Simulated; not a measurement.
Excited configurations of Rf: one electron is placed in a higher orbital outside [Rn] 5f14 6d1 7s2. The ground configuration is [Rn] 5f14 6d2 7s2. Method: Dirac Kohn-Sham, PBE, spin-unpolarised, spherical densities, point nucleus; open shells fill j = l - 1/2 first; computed with a radial shooting solver on a logarithmic mesh with Libxc functionals. Excitation = E - E(ground); binding = E(ion) - E, where the ion is the core of charge +1; n* = 1/sqrt(2 binding) in atomic units, and the quantum defect is n - n*.

| outer orbital | excitation (eV) | binding (eV) | n* | eigenvalue (eV) | <r> (bohr) |
|---|---|---|---|---|---|
| 6f5/2 | 5.057 | 0.922 | 3.841 | -0.429 | 16.94 |
| 7p1/2 | 0.895 | 5.085 | 1.636 | -2.620 | 4.224 |
| 7d3/2 | 4.441 | 1.538 | 2.974 | -0.722 | 10.95 |
| 7f5/2 | 5.335 | 0.645 | 4.592 | -0.367 | 28.50 |

The Delta-SCF ionisation energy is 5.980 eV (NIST Atomic Spectra Database: 6.02 eV, theoretical). Self-interaction in the functional shifts the binding energies and quantum defects, so they are the method's values and not measured ones. Spin polarisation and multiplet splitting are left out, so open shells lie too high by an amount that depends on their filling.

Beside tabulated values, note that spin-unpolarised runs miss the spin-polarisation part of the exchange energy of open shells.

Run times: 6 timed runs behind this took 0.27 to 0.36 s of wall time each (median 0.3 s), on one thread (processor not recorded).
